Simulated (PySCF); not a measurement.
Results of a calculation; reference values are marked as such.
SiGeH5O2

SiGeH5O2 is a small molecule (built as: Ge site whose three back bonds go to OSiH3, OH, H), neutral, doublet. The structure, one conformer, was relaxed in the gas phase by PBE0-D3(BJ)/def2-SVP. No frequency run checks that it is a minimum.

SMILES: [OH][GeH][O][SiH3]

```xyz
9

Ge    1.466   -0.422    0.734
O    -0.178    0.261    0.611
Si   -1.624   -0.036   -0.147
O     2.442    0.241   -0.600
H     2.099    0.195    2.013
H    -1.408   -0.366   -1.592
H    -2.468    1.188   -0.048
H    -2.339   -1.183    0.491
H     2.056    0.098   -1.472
```
Atoms count from 1 in this order.

EPR values by unrestricted B3LYP, IGLO-III on O Si, def2-TZVP-core on Ge, pcH-1 on H (-core: s and p functions uncontracted, three tight s functions added).

(1) Predict g and the largest hyperfine couplings. Where does the spin sit?

(2) How do the isotropic couplings move with BHandHLYP?

## Answers

(1) g = 1.9951, 1.9995, 2.0025. The spin sits on Ge1 (68 %, bonded to 2 O + 1 H) by Mulliken populations.
| atom | isotope | isotropic (MHz) | dipolar, principal values (MHz) |
| --- | --- | --- | --- |
| Ge1 | 73Ge | -321.9 | -49.9, 24.3, 25.6 |
| H5 | 1H | 289.9 | -3.7, -0.5, 4.2 |
| O2 | 17O | -23.5 | -37.7, 18.7, 18.9 |
| O4 | 17O | -11.9 | -44.3, 21.7, 22.6 |
| H9 | 1H | -9.7 | -11.7, -4.2, 16.0 |
| H7 | 1H | 5.5 | -1.2, -0.8, 2.0 |

(2) Ge1 -321.9 to -341.8 MHz, H5 289.9 to 287.1 MHz, O2 -23.5 to -28.8 MHz, O4 -11.9 to -17.3 MHz.

Hyperfine couplings lack scalar relativity, which matters from Cu on.

Cost: two timed runs behind this (inputs of 9 atoms) needed 2.8 min of wall time each, on one thread of Arm Neoverse N1. The hosts were shared with other jobs, which can slow a run.
